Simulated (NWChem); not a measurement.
```json
[
 {"": "A", "SMILES": "F[SiH](Cl)Cl", "formula": "SiHCl2F", "geometry optimised at": "PBE0/def2-SVP"},
 {"": "B", "SMILES": "[CuH]<-[OH2]", "formula": "CuH3O", "geometry optimised at": "PBE0/def2-SVP"},
 {"": "C", "SMILES": "[SiH3][O][Zn][Br]", "formula": "ZnSiH3OBr", "geometry optimised at": "PBE0/def2-SVP"},
 {"": "D", "SMILES": "[BeH][O][SiH3]", "formula": "BeSiH4O", "geometry optimised at": "B3LYP/6-31G* (spherical d)"}
]
```

### Question
Rank by dipole moment, lowest first, as NWChem gives it at PBE/def2-SVP. Flexible species stand in one conformer each, which need not be the lowest.

### Answer
C (0.21 D), D (0.72 D), A (1.04 D), B (5.75 D)
